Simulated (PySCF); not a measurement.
Absolute configuration from chiroptical data

The calculation used TDDFT CAM-B3LYP/def2-SVPD circular dichroism and optical rotation, one conformer, gas phase in PySCF 2.14.0. Geometry: GFN2-xTB.

Values for one enantiomer of C4H8O3Si, R in 10⁻⁴⁰ esu² cm² (velocity form):
| λ (nm) | f | R |
| --- | --- | --- |
| 193 | 0.010 | +12.2 |
| 178 | 0.004 | +12.7 |
| 171 | 0.004 | +9.7 |
| 168 | 0.010 | -26.4 |
| 163 | 0.029 | -27.8 |
| 161 | 0.030 | -21.1 |
| 159 | 0.019 | +11.1 |
| 157 | 0.008 | -2.7 |
| 155 | 0.037 | -9.2 |
| 154 | 0.037 | -14.3 |
| 149 | 0.008 | +3.0 |
| 148 | 0.014 | +10.7 |

[α] at 589.3 nm: -69 deg dm⁻¹ (g/mL)⁻¹ (origin-invariant length gauge).

Task: Which structure gives these signs?
A. C1O[SiH2][C@H]2CO[C@@H]1O2
B. C1O[SiH2][C@@H]2CO[C@H]1O2

Result: A. Its CIP labels in SMILES order are S, R; the other enantiomer gives every sign reversed.

Geometry of C1O[SiH2][C@H]2CO[C@@H]1O2 as run:
```xyz
16

C    -1.479    1.002   -0.023
O    -0.301    1.736    0.136
Si    1.170    1.243   -0.334
C     1.005   -0.656   -0.468
C     0.683   -1.331    0.861
O    -0.678   -0.993    1.072
C    -1.195   -0.506   -0.148
O    -0.264   -0.773   -1.144
H    -2.107    1.171    0.855
H    -2.001    1.340   -0.925
H     2.042    1.671    0.748
H     1.460    1.713   -1.687
H     1.734   -1.200   -1.062
H     0.779   -2.423    0.802
H     1.277   -0.954    1.696
H    -2.131   -1.031   -0.392
```

The PySCF run behind this (16 atoms in its input) took 2.1 min of wall time on one thread of Arm Neoverse V1, with a peak memory of 1 GiB. The host was shared with other jobs, which can slow a run.
